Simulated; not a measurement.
All-electron atom: H I in 1s1 (the NIST ground configuration).

Calculated with a radial shooting solver on a logarithmic mesh with Libxc functionals: non-relativistic Kohn-Sham, LDA (Slater exchange, Perdew-Wang correlation), spin-unpolarised, spherical densities, point nucleus; without spin polarisation the odd electron is poorly described.

Energy parts (hartree):
| part | energy |
|---|---|
| total | -0.44567 |
| kinetic | 0.42486 |
| electron-nucleus | -0.92082 |
| Hartree | 0.28277 |
| exchange-correlation | -0.23248 |

Orbitals (lengths in bohr, moments of r in powers of bohr):
orbital  occ.  eigenvalue (hartree)  <r^2>   <1/r>  <r^4>
1s          1              -0.23346  3.817  0.9208  39.18

The highest occupied level is 1s at -6.353 eV. For comparison, the ionisation energy in NIST's Atomic Spectra Database is 13.598 eV (theoretical). In exact Kohn-Sham theory the highest level is minus the ionisation energy, but local and semilocal functionals leave it too shallow, through self-interaction and a potential that decays too fast; potentials with the right tail come closer. The electron density at the nucleus is 0.2729 e/bohr^3. Virial ratio -V/T = 2.04896. Summed over all electrons, <r^2> = 3.817 bohr^2, which gives a Langevin (diamagnetic) susceptibility term of -3.02 x 10^-6 cm^3/mol.

Run time: the run behind this took 0.02 s of wall time on one thread (processor not recorded).
